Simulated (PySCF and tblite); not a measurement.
Results of a calculation; reference values are marked as such.
C₆H₁₁Br, numbered as in [Br:1][CH:2]1[CH2:3][CH2:4][CH2:5][CH2:6][CH2:7]1.

The ensemble was built from 60 distance-geometry starts (ETKDG and KDG, MMFF94s, GFN2-xTB) and rests on GFN2-xTB geometries. Energies: PBE0-D3(BJ)/pcSseg-1 (IEF-PCM, chloroform), with GFN2-xTB thermal terms (modes under about 100 cm⁻¹ blended into free rotors). Symmetry numbers and mirror images are counted. Conformers within 3 kcal/mol (GFN2-xTB free energy) were kept, 8 at most. GIAO shieldings: PBE0/pcSseg-1 (IEF-PCM, chloroform). Shifts are against TMS (¹H), TMS (¹³C) at the same level. (PySCF 2.14, tblite 0.8.)

The 6-ring runs over atoms 2–3–4–5–6–7.

| conformer | shape | symmetry | E(GFN2) kcal/mol | E(DFT) kcal/mol |
| --- | --- | --- | --- | --- |
| 1 | 6-ring chair (all substituents equatorial) | Cs | 0.00 | 0.01 |
| 2 | 6-ring chair (Br1 axial) | Cs | 0.30 | 0.00 |

(1) How much do the weights at 298.15 K and the averaged shift of H2 depend on how the conformers are weighted?

Spin–orbit effects of the heavy atoms on shieldings are missing.

## Answers

(1) 
```json
{"weighting": "DFT energy with thermal terms, symmetry and mirror images (full scheme)", "1 (%)": "58", "2 (%)": "42", "δ (ppm)": "4.48", "rms dipole (D)": "2.99"}
{"weighting": "DFT energy with symmetry and mirror images", "1 (%)": "50", "2 (%)": "50", "δ (ppm)": "4.55", "rms dipole (D)": "2.96"}
{"weighting": "bare DFT energy", "1 (%)": "50", "2 (%)": "50", "δ (ppm)": "4.55", "rms dipole (D)": "2.96"}
{"weighting": "GFN2-xTB energy with symmetry and mirror images", "1 (%)": "62", "2 (%)": "38", "δ (ppm)": "4.45", "rms dipole (D)": "3.00"}
{"weighting": "GFN2-xTB free energy", "1 (%)": "70", "2 (%)": "30", "δ (ppm)": "4.39", "rms dipole (D)": "3.03"}
{"weighting": "leading conformer alone", "1 (%)": "100", "2 (%)": "0", "δ (ppm)": "4.16", "rms dipole (D)": "3.14"}
{"weighting": "equal weights", "1 (%)": "50", "2 (%)": "50", "δ (ppm)": "4.54", "rms dipole (D)": "2.96"}
```

The largest departure from the full scheme, 0.32 ppm, comes with: leading conformer alone.

The run behind this (18 atoms in its input) needed 2.2 min on one thread of Intel Xeon 6975P-C. The host was shared with other jobs.
